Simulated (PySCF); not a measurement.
Constitutional and geometric isomers with formula CH8N2Si. Isolated molecules, 0 K electronic values unless said otherwise. One relaxed conformer stands for each flexible species; it need not be the lowest. Strings in code marks are SMILES.

The four lowest singlet excitations (Tamm–Dancoff). The numbers are results of PySCF with B3LYP-D3(BJ)/def2-TZVP, not measurements. B3LYP has the VWN-RPA correlation part, as in Gaussian. Excitations are Tamm–Dancoff values on a coarser integration grid. The basis has no diffuse functions, so Rydberg states are missing or too high.

```
state  energy (eV)  wavelength (nm)  oscillator strength
-----  -----------  ---------------  -------------------
S1            5.49              226                0.005
S2            5.97              208                0.004
S3            6.38              194                0.027
S4            6.54              190                0.079
```

**Question.** Which member gives these states?
(A) `CN[SiH2]N`
(B) `NC(N)[SiH3]`
(C) `NC[SiH2]N`
(D) `NCN[SiH3]`

**Answer.** C, `NC[SiH2]N`
